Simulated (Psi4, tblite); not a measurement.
Intermolecular potential of C2H6O ··· H6Si2 (SMILES COC and [SiH3][SiH3]). Monomers: optimised at B3LYP-D3(BJ) (def2-TZVP), held rigid. Orientation: lowest of the rigid-body minima from ten starts at GFN2-xTB. Only R, the distance of the centres of mass, is varied, so the lowest point isn't the relaxed dimer.

Levels of theory: GFN2-xTB (tblite); SAPT0/jun-cc-pVDZ, frozen core (Psi4).

Interaction energies in kcal/mol:

```csv
R / Å,GFN2-xTB
2.81,2.57
3.03,-1.47
3.24,-2.85
3.43,-3.10
3.61,-2.95
3.84,-2.55
4.17,-1.91
4.42,-1.50
4.92,-0.92
5.67,-0.44
6.65,-0.18
7.93,-0.07
```

Predict the corresponding SAPT0/jun-cc-pVDZ column.

2.81: 5.52; 3.03: 0.50; 3.24: -1.71; 3.43: -2.47; 3.61: -2.61; 3.84: -2.38; 4.17: -1.81; 4.42: -1.39; 4.92: -0.80; 5.67: -0.35; 6.65: -0.14; 7.93: -0.05 (kcal/mol).
